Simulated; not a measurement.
The boron ion B2+, configuration [He] 2s1 (the NIST ground configuration). All-electron calculation, non-relativistic Kohn-Sham, r2SCAN, spin-polarised, spherical densities, point nucleus; open shells are filled with parallel spins first; meta-GGA in the generalised Kohn-Sham scheme. Program: a radial shooting solver on a logarithmic mesh with Libxc functionals.

Local quantities along the radius. ELF = 1/(1 + alpha^2) is the electron localisation function; alpha = (tau - tau_W)/tau_unif compares the Pauli kinetic energy density with that of the uniform gas (summed over spins); s = |grad rho|/(2 (3 pi^2)^(1/3) rho^(4/3)) is the reduced gradient; 4 pi r^2 rho is in e/bohr; r v_xc is r times the local exchange-correlation potential of spin up (hartree bohr, multiplicative part alone).

r (bohr)	ELF	alpha	s	4 pi r^2 rho	r v_xc
0.01501	1.000	1.601e-06	0.4081	0.1749	-0.09932
0.01833	1.000	2.483e-06	0.4125	0.2524	-0.1139
0.02257	1.000	3.954e-06	0.4181	0.3668	-0.1321
0.02757	1.000	6.253e-06	0.4248	0.5206	-0.1528
0.03367	1.000	0.00001002	0.4330	0.7308	-0.1772
0.04113	1.000	0.00001630	0.4433	1.012	-0.2055
0.05023	1.000	0.00002704	0.4561	1.380	-0.2382
0.06135	1.000	0.00004593	0.4722	1.843	-0.2754
0.07494	1.000	0.00008027	0.4924	2.404	-0.3169
0.09226	1.000	0.0001489	0.5193	3.072	-0.3641
0.1127	1.000	0.0002817	0.5527	3.750	-0.4122
0.1376	1.000	0.0005617	0.5962	4.385	-0.4610
0.1681	1.000	0.001193	0.6537	4.866	-0.5078
0.2053	1.000	0.002741	0.7312	5.070	-0.5493
0.2508	1.000	0.006924	0.8384	4.896	-0.5821
0.3063	1.000	0.01963	0.9898	4.315	-0.6071
0.3771	0.996	0.06695	1.219	3.366	-0.6544
0.4606	0.941	0.2507	1.536	2.327	-0.6578
0.5626	0.449	1.108	1.923	1.414	-0.3695
0.6872	0.069	3.666	2.030	0.8205	-0.3773
0.8394	0.067	3.717	1.258	0.5904	-0.5088
1.025	0.572	0.8655	0.5788	0.6106	-0.7296
1.252	0.970	0.1745	0.6629	0.6874	-0.6309
1.542	0.999	0.02788	1.037	0.6603	-0.6696
1.883	1.000	0.004600	1.581	0.4964	-0.6487
2.3	1.000	0.0007030	2.475	0.2791	-0.5728
2.809	1.000	0.00009483	4.157	0.1118	-0.4361
3.431	1.000	0.00001083	7.759	0.03003	-0.2089
4.191	1.000	1.020e-06	16.61	0.005045	0.2149
5.119	1.000	7.323e-08	42.20	0.0004873	0.5927

On this mesh the ELF has minima near r = 0.76 bohr, which separate the shells.

Timing: the calculation behind this took 0.07 s on one thread of Arm Neoverse V2. The host was shared with other jobs, which can slow a run.
